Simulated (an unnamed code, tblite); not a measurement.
Cost and result up the ladder for trans-PdBr2(PMe3)2 (C6H18Br2P2Pd) (29 atoms). The state is a singlet with charge 0. Geometry: PBE-D4/def2-SVP.

Cartesian coordinates in Å:
```
Pd 0.004 0.000 -0.004
Br -1.537 -1.160 -1.549
P 1.123 -1.964 0.545
C 1.011 -2.365 2.335
C 0.604 -3.518 -0.285
C 2.927 -1.872 0.207
H 1.607 -3.269 2.580
H -0.051 -2.539 2.599
H 1.379 -1.491 2.907
H -0.467 -3.706 -0.075
H 0.710 -3.400 -1.381
H 1.221 -4.369 0.070
H 3.083 -1.731 -0.880
H 3.332 -0.989 0.740
H 3.442 -2.797 0.540
Br 1.522 1.147 1.572
P -1.118 1.965 -0.551
C -0.539 3.534 0.207
C -1.098 2.322 -2.353
C -2.902 1.901 -0.115
H -1.162 4.383 -0.142
H 0.522 3.702 -0.063
H -0.589 3.449 1.310
H -0.050 2.476 -2.679
H -1.507 1.440 -2.884
H -1.695 3.228 -2.586
H -3.343 1.010 -0.603
H -3.000 1.790 0.983
H -3.427 2.822 -0.443
```

The unnamed code on 6 threads of Intel Xeon on a shared host; xTB runs through tblite. Times are rough, summed over both states, and most runs start from the orbitals of an earlier one. PBE0-D4/def2-SVP serves as the yardstick here, not as an exact answer. The other state is a doublet.

In the def2 sets Pd takes a core potential; there is no spin–orbit coupling. The xTB rows come from tblite. HOMO above LUMO, or a gap near zero within one spin, warns that the state may not be the lowest or that an electron is smeared out.

Raw xTB energies of ions are shifted by several eV.

| level | functions | wall time | vertical IE (eV) | difference from PBE0-D4/def2-SVP (eV) | remarks |
| --- | --- | --- | --- | --- | --- |
| GFN2-xTB | 87 | – | 11.94 | 4.07 | – |
| GFN1-xTB | 105 | – | 12.54 | 4.67 | – |
| PBE-D4/def2-SVP | 305 | 67 s | 7.39 | -0.48 | gap within one spin near zero (+1 doublet) |
| PBE0-D4/def2-SVP | 305 | 2.1 min | 7.87 | 0.00 | – |
